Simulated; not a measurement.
A set of 12 reactions (ligand exchange), with CCSD(T)/CBS values in kJ/mol:

```csv
reaction,ΔE
`[CH3][Al]([OH])[SH]` + H–F → `[CH3][Al]([F])[SH]` + H₂O,-49.3
`F[SiH2][GaH2]` + CH₃NH₂ → `CN[SiH2][GaH2]` + H–F,74.1
`C=N[CH2][GeH3]` + H₂S → `[SH][GeH3]` + `C=NC`,-57.9
`C[CH](C)[Al]([OH])[OH]` + H₂Se → `[OH][Al]([OH])[SeH]` + `CCC`,-137.2
`CN[SiH](N)[SiH3]` + CH₃SH → `CS[SiH](N)[SiH3]` + CH₃NH₂,-11.6
`B[SiH](Cl)BN` + H–F → `NBF` + `B[SiH2]Cl`,-130.6
`[SiH3][O][Zn][O][SiH3]` + `O[SiH](O)S` → `O[SiH](O)S[SiH3]` + `[OH][Zn][O][SiH3]`,41.8
`[SiH3]S` + `CN[SiH](O)O` → `CN([SiH3])[SiH](O)O` + H₂S,4.8
`[SiH3][O][Zn][O][SiH3]` + `CB(O)F` → `CB(F)O[SiH3]` + `[OH][Zn][O][SiH3]`,21.8
`CO[SiH](C)[SiH3]` + H–F → `CO[SiH](F)[SiH3]` + CH₄,-150.7
`CN[SiH2]N` + `SS` → `N[SiH2]SS` + CH₃NH₂,-9.9
`[OH][Al]([F])[Cl]` + H–F → `[F][Al]([F])[Cl]` + H₂O,-42.1
```

Calculated with an electronic-structure code (gas phase, PBE0-D4/def2-TZVP geometries, no zero-point term in ΔE). CCSD(T)/CBS is the MP2 limit (def2-TZVPP, def2-QZVPP) plus CCSD(T) − MP2 in def2-TZVPP, frozen cores. Small cases extrapolate CCSD(T) itself. Functionals use def2-TZVPP. B3LYP here is the variant with VWN-RPA as its local correlation; programs differ in this. For Ga, Ge, Se outer-core shells are correlated without core-valence functions, which leaves a few kJ/mol of doubt a bond. Scalar relativity is left out up to krypton. One conformer a species, not always the lowest.

Q: Give the mean, mean absolute and largest difference (level minus CCSD(T)/CBS, kJ/mol) for: PBE-D4, r2SCAN-D4, PBE0-D4, ωB97X-V, ωB97M-V, PBE, r2SCAN, B3LYP, HF/def2-TZVPP, SCS-MP2/def2-TZVPP, CCSD(T)/def2-TZVPP, MP2/def2-QZVPP, HF/CBS(def2), MP2/CBS(def2). (Best estimate.)

A: Computed: 
```json
{"level": "PBE-D4", "mean": "-0.5", "mean absolute": "6.7", "largest": "-19.0"}
{"level": "r2SCAN-D4", "mean": "-1.5", "mean absolute": "3.5", "largest": "6.6"}
{"level": "PBE0-D4", "mean": "-0.4", "mean absolute": "4.5", "largest": "-11.5"}
{"level": "ωB97X-V", "mean": "-0.1", "mean absolute": "3.0", "largest": "-9.0"}
{"level": "ωB97M-V", "mean": "-0.3", "mean absolute": "2.9", "largest": "-10.2"}
{"level": "PBE", "mean": "-0.3", "mean absolute": "5.4", "largest": "-15.4"}
{"level": "r2SCAN", "mean": "-1.6", "mean absolute": "4.2", "largest": "8.6"}
{"level": "B3LYP", "mean": "-0.3", "mean absolute": "7.6", "largest": "-19.0"}
{"level": "HF/def2-TZVPP", "mean": "-1.7", "mean absolute": "16.9", "largest": "-45.9"}
{"level": "SCS-MP2/def2-TZVPP", "mean": "0.0", "mean absolute": "4.1", "largest": "-12.8"}
{"level": "CCSD(T)/def2-TZVPP", "mean": "1.0", "mean absolute": "2.4", "largest": "-4.4"}
{"level": "MP2/def2-QZVPP", "mean": "-1.0", "mean absolute": "1.6", "largest": "-3.2"}
{"level": "HF/CBS(def2)", "mean": "-1.9", "mean absolute": "18.0", "largest": "-46.7"}
{"level": "MP2/CBS(def2)", "mean": "-1.3", "mean absolute": "2.1", "largest": "-4.2"}
```

The largest T1 diagnostic in the set is 0.016, for `[OH][Zn][O][SiH3]` (customary mark 0.02).

CCSD(T)/CBS is a level of theory with its own doubt, and the functionals carry their triple-zeta basis error, so these figures describe this set and don't rank the functionals.

Wall times of runs on species here (2 to 15 atoms): PBE-D4/def2-TZVPP single point (38 runs), 0.2 to 16 s each on 2 to 4 threads, plus one NVIDIA H100 GPU for 6 of the runs; r2SCAN-D4/def2-TZVPP single point (38 runs), 0.45 to 17 s each on 2 to 4 threads, plus one NVIDIA H100 GPU for 6 of the runs; B97M-V/def2-TZVPP single point (31 runs), 0.45 to 18 s each on 2 to 4 threads, plus one NVIDIA H100 GPU for one of the runs; CCSD(T)/def2-QZVPP single point (10 runs), 0.75 s to 2.8 min each on 2 to 4 threads, plus one NVIDIA H100 GPU for one of the runs; MP2/def2-QZVPP single point (26 runs), 4.1 to 34 s each on 2 to 4 threads, plus one NVIDIA H100 GPU for 6 of the runs; PBE0-D4/def2-TZVP vibrational analysis (31 runs), 0.8 s to 5.3 min each on 2 to 4 threads, plus one NVIDIA H100 GPU for 2 of the runs. They ran on various AMD EPYC, Arm Neoverse and Intel Xeon processors (where recorded). Some hosts and some GPUs were shared, and the program was a development build.
